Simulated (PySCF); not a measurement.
One molecule, a ladder of functionals, a line

Molecule: SMILES F[Si]1(Cl)CCC1, C3H6ClFSi.

Structure with atom numbers: `[F:1][Si:2]1([Cl:3])[CH2:4][CH2:5][CH2:6]1`. Each H is labelled by its parent atom.

GIAO shieldings (ppm, equivalent atoms averaged) in PySCF on the PBE0-D3(BJ)/def2-SVP geometry, basis pcSseg-1, gas phase, non-relativistic:

| functional | exact exchange (%) | σ(F1) | σ(Si2) | σ(Cl3) | σ(C4/C6) |
| --- | --- | --- | --- | --- | --- |
| BLYP | 0 | 274.6 | 301.0 | 798.3 | 143.3 |
| BP86 | 0 | 276.4 | 308.0 | 803.8 | 148.1 |
| PBE | 0 | 274.2 | 308.6 | 803.2 | 148.7 |
| PBE0 | 25 | 295.8 | 326.1 | 837.1 | 155.5 |
| mPW1PW91 | 25 | 297.4 | 325.2 | 837.8 | 154.6 |
| BHandHLYP | 50 | 312.3 | 336.6 | 860.0 | 156.7 |
| HF | 100 | 341.4 | 376.5 | 913.1 | 168.5 |

(1) Fit each shielding as a line in the percentage of exact exchange.

(2) What does the line predict for B3LYP (20 %), and what does the run give?

Results:

(1) σ(F1) = 276.9 + 0.67 x (rms 2.4 ppm); σ(Si2) = 306.2 + 0.69 x (rms 3.0 ppm); σ(Cl3) = 804.4 + 1.11 x (rms 3.8 ppm); σ(C4/C6) = 147.5 + 0.21 x (rms 2.1 ppm). The functionals also differ in their semilocal parts, which the line can't hold; Hartree–Fock has no correlation at all.

(2) σ(F1): 290.3 predicted, 291.6 computed; σ(Si2): 320.0 predicted, 314.9 computed; σ(Cl3): 826.6 predicted, 825.2 computed; σ(C4/C6): 151.7 predicted, 149.2 computed ppm.

Run times: 8 timed runs behind this (inputs of 12 atoms) needed 11 to 22 s of wall time each (median 18 s), on one thread of Arm Neoverse V1. Among them: HF/pcSseg-1 NMR shielding, 11 s; B3LYP/pcSseg-1 NMR shielding, 14 s; mPW1PW91/pcSseg-1 NMR shielding, 16 s; BP86/pcSseg-1 NMR shielding, 21 s; BLYP/pcSseg-1 NMR shielding, 22 s; PBE/pcSseg-1 NMR shielding, 22 s. This isn't a like-for-like benchmark. The hosts were shared with other jobs, which can slow a run.
